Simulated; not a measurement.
Q: Species: Mc I. Configuration: [Rn] 5f14 6d10 7s2 7p(up 1.5, down 1.5) (fractional occupations, a model configuration). Calculated with a radial shooting solver on a logarithmic mesh with Libxc functionals: scalar-relativistic Kohn-Sham, PBE, spin-polarised, spherical densities, finite nucleus; Fermi nuclear charge, rms radius 6.1 fm (estimated from 0.836 A^(1/3) + 0.57 fm). Some entries of the table are withheld. Estimate them.

orbital,occ.,eigenvalue (eV),<r> (bohr)
1s,2,-206853.4,0.009300
2s,2,-42694.46,0.03910
2p,6,-31419.23,0.04012
3s,2,-11523.76,(1)
3p,6,-8527.932,0.1131
3d,10,-6811.773,0.1048
4s,2,-3341.484,0.2186
4p,6,-2373.526,0.2478
4d,10,-1721.484,0.2562
4f,14,-1130.129,0.2425
5s,2,(2),0.4293
5p,6,-569.8447,0.5004
5d,10,-329.8196,0.5623
6s,2,(3),0.8616
5f,14,-111.9661,0.6557
6p,6,-85.8857,1.077
6d,10,-21.7435,1.469
7s,2,-18.4625,2.054
7p,3,-4.2275,(4)

A: 
(1) 3s <r> (bohr): 0.1025
(2) 5s eigenvalue (eV): -894.1534
(3) 6s eigenvalue (eV): -176.4410
(4) 7p <r> (bohr): 3.286

Run time: the calculation behind this took 0.51 s on one thread (processor not recorded).
